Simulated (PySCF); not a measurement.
Isomers of C7H8F2, one GFN2-xTB conformer each. Single-point energies are computed at PBE0/pcSseg-1 (PySCF, gas phase, no added dispersion term), electronic only.

Task: Rank them by PBE0/pcSseg-1 energy, lowest first (kcal/mol).
A. `[CH2:1]=[CH:2][C@@H:3]([F:4])[C:5]1=[CH:6][CH2:7][C@H:8]1[F:9]` with C1–C2–C3–F4 141°, C2–C3–C5–C6 -99°
B. `[CH2:1]=[CH:2][CH2:3]/[CH:4]=[CH:5]\[C:6]([F:7])=[CH:8]\[F:9]` with C1–C2–C3–C4 116°, C2–C3–C4–C5 -115°, C4–C5–C6–F7 0°

Result: B (0.0), A (2.3).

As drawn, the higher has a four-membered ring, which the lower lacks. Neighbours under 2.5 kcal/mol apart (C=CC/C=C\C(F)=C\F and C=C[C@@H](F)C1=CC[C@H]1F) can change places with a better method, another conformer or zero-point energy. GFN2-xTB itself gives, in the same order: 4.7, 0.0. GFN2-xTB puts C=C[C@@H](F)C1=CC[C@H]1F lowest instead.

Task: Which frontier levels, dipoles and rotational constants go with these structures?

Result: 
| SMILES | HOMO (eV, PBE0/pcSseg-1) | LUMO (eV) | dipole (D) | A, B, C (MHz) |
| --- | --- | --- | --- | --- |
| C=CC/C=C\C(F)=C\F | -6.66 | -0.96 | 2.46 | 3566, 748.9, 669.4 |
| C=C[C@@H](F)C1=CC[C@H]1F | -7.54 | -0.57 | 0.98 | 2225, 1370, 931.5 |

Task: As an exercise, what shares would exp(−E/RT) give at 298.15 K from these electronic energies alone (no entropy, no degeneracies)?

Result: RT = 0.592 kcal/mol: C=CC/C=C\C(F)=C\F 97.9 %, C=C[C@@H](F)C1=CC[C@H]1F 2.1 %.

Of two timed runs behind this (PBE0/pcSseg-1 NMR shielding; inputs of 17 atoms), the shorter took 56 s of wall time and the longer 60 s, on one thread of Arm Neoverse N1. The hosts were shared, so the times are rough.
